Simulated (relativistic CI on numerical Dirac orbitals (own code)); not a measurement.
## Inner-shell lines of Bh LXXXVII

Calculated at this level of theory: Dirac-Coulomb-Breit CI, KLI orbitals optimised for each configuration, model QED, unscaled Slater integrals (own radial code, finite nucleus).

Configuration list (outside the closed core 1s2 2s2 3s2 3p6): 2p6 3d3, 2p5 3d4, 2p5 3d3 4s. Levels of other configurations are missing.

The table holds the strongest lines. The upper levels have an inner-shell vacancy. Auger decay, open to those above the ionisation limit, is not computed, and radiative decays to configurations outside the model are missing too. Absolute energies can be off by a few tenths of a per cent, so close lines can change order. LS names give the leading component, which can be well under half, for lower levels too. Brackets number the levels in order of energy.

| λ (Å) | Upper | Lower | A (s⁻¹) | gA (s⁻¹) |
| --- | --- | --- | --- | --- |
| 0.629626 | 2p5 3d4 4F°_9/2 [131] | 2p6 3d3 2G_9/2 [17] | 7.00e+15 | 7.00e+16 |
| 0.629618 | 2p5 3d4 2F°_5/2 [125] | 2p6 3d3 2D_3/2 [16] | 6.76e+15 | 4.06e+16 |
| 0.629616 | 2p5 3d4 2F°_5/2 [34] | 2p6 3d3 2D_3/2 [1] | 1.06e+16 | 6.38e+16 |
| 0.629548 | 2p5 3d4 2G°_9/2 [116] | 2p6 3d3 2F_7/2 [14] | 3.64e+15 | 3.64e+16 |
| 0.629529 | 2p5 3d4 2D°_3/2 [127] | 2p6 3d3 2D_3/2 [16] | 8.74e+15 | 3.50e+16 |
| 0.629471 | 2p5 3d4 2D°_3/2 [35] | 2p6 3d3 2D_3/2 [1] | 1.14e+16 | 4.56e+16 |
| 0.629412 | 2p5 3d4 2F°_7/2 [118] | 2p6 3d3 2F_7/2 [14] | 4.24e+15 | 3.39e+16 |
| 0.629348 | 2p5 3d4 2H°_11/2 [110] | 2p6 3d3 2H_11/2 [11] | 9.23e+15 | 1.11e+17 |
| 0.629331 | 2p5 3d4 2D°_5/2 [134] | 2p6 3d3 2D_5/2 [19] | 7.02e+15 | 4.21e+16 |
| 0.629329 | 2p5 3d4 2G°_7/2 [72] | 2p6 3d3 2G_7/2 [5] | 1.00e+16 | 8.00e+16 |
| 0.629291 | 2p5 3d4 2G°_7/2 [71] | 2p6 3d3 2H_9/2 [4] | 8.20e+15 | 6.56e+16 |
| 0.629277 | 2p5 3d4 2D°_5/2 [82] | 2p6 3d3 2D_5/2 [7] | 1.23e+16 | 7.40e+16 |
| 0.629243 | 2p5 3d4 2F°_5/2 [76] | 2p6 3d3 2G_7/2 [5] | 9.86e+15 | 5.92e+16 |
| 0.629216 | 2p5 3d4 2G°_9/2 [108] | 2p6 3d3 4F_9/2 [9] | 8.98e+15 | 8.98e+16 |
| 0.629152 | 2p5 3d4 2H°_9/2 [75] | 2p6 3d3 2H_9/2 [4] | 9.61e+15 | 9.61e+16 |
| 0.629082 | 2p5 3d4 4D°_5/2 [106] | 2p6 3d3 4F_7/2 [8] | 7.75e+15 | 4.65e+16 |
| 0.628999 | 2p5 3d4 2P°_3/2 [83] | 2p6 3d3 2D_5/2 [7] | 8.51e+15 | 3.41e+16 |
| 0.628986 | 2p5 3d4 4G°_5/2 [68] | 2p6 3d3 4F_5/2 [2] | 6.71e+15 | 4.03e+16 |
| 0.628986 | 2p5 3d4 4P°_5/2 [117] | 2p6 3d3 4P_5/2 [13] | 7.38e+15 | 4.43e+16 |
| 0.628925 | 2p5 3d4 2P°_3/2 [136] | 2p6 3d3 2D_5/2 [19] | 9.14e+15 | 3.65e+16 |
| 0.628721 | 2p5 3d4 2D°_5/2 [124] | 2p6 3d3 2F_7/2 [14] | 8.67e+15 | 5.20e+16 |
| 0.628673 | 2p5 3d4 2G°_9/2 [120] | 2p6 3d3 2H_11/2 [11] | 1.07e+16 | 1.07e+17 |
| 0.628414 | 2p5 3d4 2F°_7/2 [133] | 2p6 3d3 2G_9/2 [17] | 1.18e+16 | 9.42e+16 |
| 0.449099 | 2p5 3d4 2D°_5/2 [284] | 2p6 3d3 2D_5/2 [7] | 6.43e+15 | 3.86e+16 |
| 0.448909 | 2p5 3d4 2H°_9/2 [279] | 2p6 3d3 2H_9/2 [4] | 4.87e+15 | 4.87e+16 |
| 0.448588 | 2p5 3d4 2H°_11/2 [299] | 2p6 3d3 2H_11/2 [11] | 8.51e+15 | 1.02e+17 |
| 0.448457 | 2p5 3d4 2F°_7/2 [283] | 2p6 3d3 2H_9/2 [4] | 8.86e+15 | 7.09e+16 |
| 0.448421 | 2p5 3d4 2G°_7/2 [297] | 2p6 3d3 4F_9/2 [9] | 6.69e+15 | 5.35e+16 |
| 0.44838 | 2p5 3d4 2H°_11/2 [299] | 2p6 3d3 4F_9/2 [9] | 3.39e+15 | 4.07e+16 |
| 0.448367 | 2p5 3d4 4F°_9/2 [319] | 2p6 3d3 2G_9/2 [17] | 6.83e+15 | 6.83e+16 |
| 0.448319 | 2p5 3d4 2H°_11/2 [321] | 2p6 3d3 2G_9/2 [17] | 7.82e+15 | 9.39e+16 |
| 0.448249 | 2p5 3d4 2F°_7/2 [331] | 2p6 3d3 2D_5/2 [19] | 7.23e+15 | 5.79e+16 |
| 0.448235 | 2p5 3d4 2F°_7/2 [322] | 2p6 3d3 2G_9/2 [17] | 4.45e+15 | 3.56e+16 |
| 0.448214 | 2p5 3d4 2D°_5/2 [332] | 2p6 3d3 2D_5/2 [19] | 6.73e+15 | 4.04e+16 |
| 0.448055 | 2p5 3d4 2G°_9/2 [305] | 2p6 3d3 2H_11/2 [11] | 4.78e+15 | 4.78e+16 |

Run time: the run behind this took 1 s of wall time on one thread (processor not recorded).
